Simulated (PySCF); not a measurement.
## SMILES c1c(OC)ccc(O)c1, C$_{7}$H$_{8}$O$_{2}$

Molfile (atoms numbered from 1):
```
C7H8O2
     RDKit          3D

 17 17  0  0  0  0  0  0  0  0999 V2000
    2.1893   -1.8014   -0.1506 C   0  0  0  0  0  0  0  0  0  0  0  0
    1.7325   -0.6346    0.4655 O   0  0  0  0  0  0  0  0  0  0  0  0
    0.4789   -0.2069    0.1853 C   0  0  0  0  0  0  0  0  0  0  0  0
    0.0647    0.9688    0.8277 C   0  0  0  0  0  0  0  0  0  0  0  0
   -1.2000    1.4885    0.6073 C   0  0  0  0  0  0  0  0  0  0  0  0
   -2.0894    0.8461   -0.2641 C   0  0  0  0  0  0  0  0  0  0  0  0
   -3.3125    1.3993   -0.4416 O   0  0  0  0  0  0  0  0  0  0  0  0
   -1.6804   -0.3220   -0.9030 C   0  0  0  0  0  0  0  0  0  0  0  0
   -0.4045   -0.8501   -0.6833 C   0  0  0  0  0  0  0  0  0  0  0  0
    3.2135   -1.9696    0.2066 H   0  0  0  0  0  0  0  0  0  0  0  0
    1.5724   -2.6793    0.1156 H   0  0  0  0  0  0  0  0  0  0  0  0
    2.2089   -1.7080   -1.2520 H   0  0  0  0  0  0  0  0  0  0  0  0
    0.7654    1.4616    1.5045 H   0  0  0  0  0  0  0  0  0  0  0  0
   -1.5253    2.4036    1.1058 H   0  0  0  0  0  0  0  0  0  0  0  0
   -3.8149    0.8595   -1.0600 H   0  0  0  0  0  0  0  0  0  0  0  0
   -2.3628   -0.8369   -1.5867 H   0  0  0  0  0  0  0  0  0  0  0  0
   -0.1186   -1.7661   -1.2007 H   0  0  0  0  0  0  0  0  0  0  0  0
  1  2  1  0
  2  3  1  0
  3  4  1  0
  4  5  2  0
  5  6  1  0
  6  7  1  0
  6  8  2  0
  8  9  1  0
  9  3  2  0
  1 10  1  0
  1 11  1  0
  1 12  1  0
  4 13  1  0
  5 14  1  0
  7 15  1  0
  8 16  1  0
  9 17  1  0
M  END
```

Theory: quadratic response CAM-B3LYP/aug-cc-pVDZ first hyperpolarisability, Taylor convention, gas phase (PySCF 2.14.0). Geometry: PBE0-D3(BJ)/def2-SVP.

Q: Give the tensor of the second harmonic β(−2ω;ω,ω) at 1064 nm in the axes of these coordinates.

A: In au, Taylor convention; rows are the first index (the induced dipole):
```tsv
	xx	yy	zz	xy	xz	yz
x	+3.9	-6.0	-19.0	+21.2	+27.5	-9.2
y	+24.0	+70.7	+9.1	-5.2	-7.4	-22.6
z	+29.5	-22.8	+56.9	-8.6	-17.8	+8.0
```
Norm of βᵢ = ⅓ Σⱼ (βᵢⱼⱼ + βⱼᵢⱼ + βⱼⱼᵢ): 120.5 au, hyper-Rayleigh value 50.9 au.

The PySCF run behind this (17 atoms in its input) needed 58 s of wall time on one thread of Arm Neoverse V2, with a peak memory of 1.1 GiB. The host was shared with other jobs, which can slow a run.
